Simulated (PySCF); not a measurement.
**15N chemical shifts**

PySCF calculation with geometry from GFN2-xTB and NMR shieldings at PBE0/pcSseg-1/GIAO; non-relativistic Hamiltonian, no solvent model, single conformer, averaged over atoms made equivalent by symmetry, fast rotation or ring inversion.

Shieldings were converted by a linear fit to measured shifts: 15N: δ = -148.07 − 0.921σ (rms 6.3 ppm, 71 shifts vs CH3NO2, solution or neat liquid). A few per cent of atoms miss by over 2 rms, more outside the fitted compound classes.

(1) Give the 15N shifts of `C=C(C#N)[Si@H]1CC=C(C)O1`, `[SiH3]c1ccnnn1`, `N#C[C@@H]([SiH3])Cc1ccco1`.

(2) Match the shifts -60.2, -80.2, -102.4 ppm to `[SiH3]CCc1nccs1`, `C#C[C@@H]1[SiH2]CCO[C@H]1C#N`, `CS(=O)(=O)c1cccnc1`.

## Answers

(1) 
```json
{"compound": "C=C(C#N)[Si@H]1CC=C(C)O1", "environment": "nitrile nitrogen", "δ (ppm)": "-94.6"}
{"compound": "[SiH3:1][c:2]1[cH:3][cH:4][n:5][n:6][n:7]1", "environment": "N6: pyridine-type ring nitrogen", "δ (ppm)": "100.4"}
{"compound": "[SiH3:1][c:2]1[cH:3][cH:4][n:5][n:6][n:7]1", "environment": "N7: pyridine-type ring nitrogen", "δ (ppm)": "31.6"}
{"compound": "[SiH3:1][c:2]1[cH:3][cH:4][n:5][n:6][n:7]1", "environment": "N5: pyridine-type ring nitrogen", "δ (ppm)": "7.1"}
{"compound": "N#C[C@@H]([SiH3])Cc1ccco1", "environment": "nitrile nitrogen", "δ (ppm)": "-120.6"}
```

(2) -60.2: CS(=O)(=O)c1cccnc1 (pyridine-type ring nitrogen); -80.2: [SiH3]CCc1nccs1 (pyridine-type nitrogen of an azole); -102.4: C#C[C@@H]1[SiH2]CCO[C@H]1C#N (nitrile nitrogen).

Time and hardware: 6 timed runs behind this (PBE0/pcSseg-1 NMR shielding; inputs of 12 to 19 atoms) needed 18 s to 1.8 min of wall time each (median 47 s), on one thread of various AMD EPYC, Arm Neoverse and Intel Xeon processors (where recorded). Some hosts were shared, so the times are rough.
